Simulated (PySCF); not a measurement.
Species: C₅H₁₁Si₂ (doublet state).
Numbering: `[CH2:1][C:2](=[CH2:3])[SiH:4]1[CH2:5][SiH2:6][CH2:7]1` (hydrogens: H8, H9 on C1; H10, H11 on C3; H12 on Si4; H13, H14 on C5; H15, H16 on Si6; H17, H18 on C7)

Structure used (GFN2-xTB), in Å, numbered top down from 1:
```
atom  x, y, z in Å
C1     2.8464   -0.2218    0.5335
C2     1.6322    0.0026   -0.0734
C3     1.5550    0.4484   -1.3747
Si4    0.0199   -0.2988    0.8755
C5    -1.2116    1.1711    0.7450
Si6   -2.4019    0.1625   -0.3697
C7    -1.2480   -1.3478   -0.1166
H8     3.7755   -0.0588    0.0114
H9     2.9104   -0.5685    1.5485
H10    0.6069    0.6236   -1.8510
H11    2.4420    0.6359   -1.9584
H12    0.3095   -0.7694    2.2366
H13   -1.6460    1.4601    1.6981
H14   -0.8119    2.0786    0.3003
H15   -3.7609    0.0007    0.1518
H16   -2.4600    0.6376   -1.7552
H17   -1.6984   -2.1494    0.4621
H18   -0.8679   -1.8002   -1.0286
```

The hyperfine couplings belong to this conformer and change with its torsions.

Method: UKS B3LYP, pcH-1 on C H Si, non-relativistic, mean-field spin-orbit, GIAO in PySCF. Geometry: GFN2-xTB, one conformer, isolated molecule. The geometry wasn't refined by DFT: couplings that depend on bond lengths, twists or pyramidal angles can differ widely from those at the functional's own minimum. The SCF solution wasn't tested for stability. ⟨S²⟩ is 0.778 where a pure state has 0.75.

Q: The isotropic 13C couplings, averaged over equivalent nuclei, are +57.9, +55.0, -46.7, -3.7 MHz. Assign them to C1; C2; C3; C5/C7.

A: 
| site | a_iso (MHz) | ρ(0) (bohr⁻³) | position | distance from C3 (Å) | spin population | largest \|T\| (MHz) |
| --- | --- | --- | --- | --- | --- | --- |
| C1 | +55.0 | +0.0490 | a main spin site | 2.40 | +0.68 | 100.4 |
| C2 | -46.7 | -0.0415 | 1 bond from C1 | 1.38 | -0.26 | 27.8 |
| C3 | +57.9 | +0.0516 | largest spin population | 0.00 | +0.71 | 106.4 |
| C5/C7 | -3.7 | -0.0033 | 3 bonds from C3 | 3.56 | 0.00 | 0.7 |

ρ(0) is the spin density at the nucleus and T the dipolar tensor; a_iso includes a spin–orbit part; entries for several nuclei are means. The largest Mulliken spin populations are on C3 (+0.71), C1 (+0.68) and C2 (-0.26). The angles at C3 add up to 360.0°, so it is planar; its axial dipolar tensor and the negative couplings of its protons fit spin in a p orbital normal to that plane. Main spin sites, with 60 % or more of the largest population: C1, C3; positions count bonds from the nearest.

H8 and H9 aren't averaged: C1 is flat or nearly so (angle sum 360°), and its turn about the short C1–C2 bond (1.38 Å) is taken as slow.

Timing: the PySCF run behind this (18 atoms in its input) took 1.7 min of wall time on one thread of Arm Neoverse V1, with a peak memory of 1 GiB. The host was shared with other jobs, which can slow a run.
